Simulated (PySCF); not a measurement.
Compound: C₂H₉PSi₂.
Z-matrix (Å and degrees, GFN2-xTB geometry), rows numbered from 1:
```
C 
C   1  1.3229
Si  2  1.8828  1  123.67
P   3  2.2373  2  107.29  1    -5.02
Si  4  2.2274  3  102.42  2   -79.04
H   1  1.0797  2  123.16  3  -179.52
H   1  1.0813  2  120.96  3     0.21
H   2  1.0826  1  119.10  3   179.32
H   3  1.4679  2  111.03  1   111.63
H   3  1.4724  2  109.41  1  -128.66
H   4  1.3789  3   94.78  2  -175.85
H   5  1.4625  4  106.85  3  -163.55
H   5  1.4617  4  107.05  3    77.69
H   5  1.4656  4  113.59  3   -43.01
```

The calculation used TDDFT wB97X-D/def2-SVPD, vertical, gas phase, core orbitals frozen in the response (PySCF).

Computed states:

```json
{"state": "S1", "E (eV)": "6.16", "f": "0.021"}
{"state": "S2", "E (eV)": "6.31", "f": "0.031"}
{"state": "S3", "E (eV)": "6.54", "f": "0.023"}
{"state": "S4", "E (eV)": "6.70", "f": "0.075"}
{"state": "S5", "E (eV)": "6.87", "f": "0.0083"}
{"state": "S6", "E (eV)": "6.98", "f": "0.0070"}
{"state": "S7", "E (eV)": "7.19", "f": "0.202"}
{"state": "S8", "E (eV)": "7.30", "f": "0.044"}
```

Broadening: Gaussians 0.4 eV wide at half height, area fixed by f = 4.319×10⁻⁹ ∫ε dν̃. The width is an assumption, not a result. The curve ends short of the highest state used, and states not computed would add to its high-energy end.

Question: Give the broadened spectrum and its maxima.

Answer: 
E (eV), ε (L mol⁻¹ cm⁻¹) and a bar:
```
     5.56          3 
     5.59          5 
     5.61          8 
     5.64         14 
     5.67         24 
     5.69         33 
     5.72         54 
     5.75         86 
     5.77        114 
     5.80        172 #
     5.83        251 #
     5.85        319 #
     5.88        445 ##
     5.91        604 ###
     5.93        731 ###
     5.96        950 ####
     5.98       1115 #####
     6.01       1389 ######
     6.04       1689 #######
     6.06       1899 ########
     6.09       2221 ##########
     6.12       2541 ###########
     6.14       2748 ############
     6.17       3040 #############
     6.20       3303 ##############
     6.22       3461 ###############
     6.25       3670 ################
     6.28       3851 #################
     6.30       3961 #################
     6.33       4117 ##################
     6.36       4278 ###################
     6.38       4395 ###################
     6.41       4596 ####################
     6.44       4834 #####################
     6.46       5016 ######################
     6.49       5320 #######################
     6.52       5651 #########################
     6.54       5877 ##########################
     6.57       6205 ###########################
     6.60       6495 ############################
     6.62       6655 #############################
     6.65       6827 ##############################
     6.68       6908 ##############################
     6.70       6909 ##############################
```

Maxima: 185 nm (6.69 eV), ε about 6900, made up of S3 (15%) and S4 (73%) (ε in L mol⁻¹ cm⁻¹; maxima over ε = 5, shares over 10%).

Question: On this curve, what absorbance would a 10⁻⁵ mol/L sample give at 222 nm over a 1 cm path?

Answer: 222 nm is 5.585 eV, where ε is about 4.8 L mol⁻¹ cm⁻¹, so A = ε c l ≈ 4.8e-05 (Beer–Lambert, with the gas-phase spectrum and the assumed width).

Question: Coming from long wavelengths, where does ε first pass 100 L mol⁻¹ cm⁻¹?

Answer: At about 215 nm (5.76 eV), 0.40 eV below S1.

Question: What would ε be at 6.69 eV, the highest of these maxima, with half the width (0.2 eV)?

Answer: About 10800 L mol⁻¹ cm⁻¹ against 6910, a factor of about 1.6; a lone state at its own centre would give exactly 2.

One conformer stands for the species.

Time and hardware: the TDDFT wB97X-D/def2-SVPD run behind this (14 atoms in its input) needed 31 s of wall time on one thread (processor not recorded).
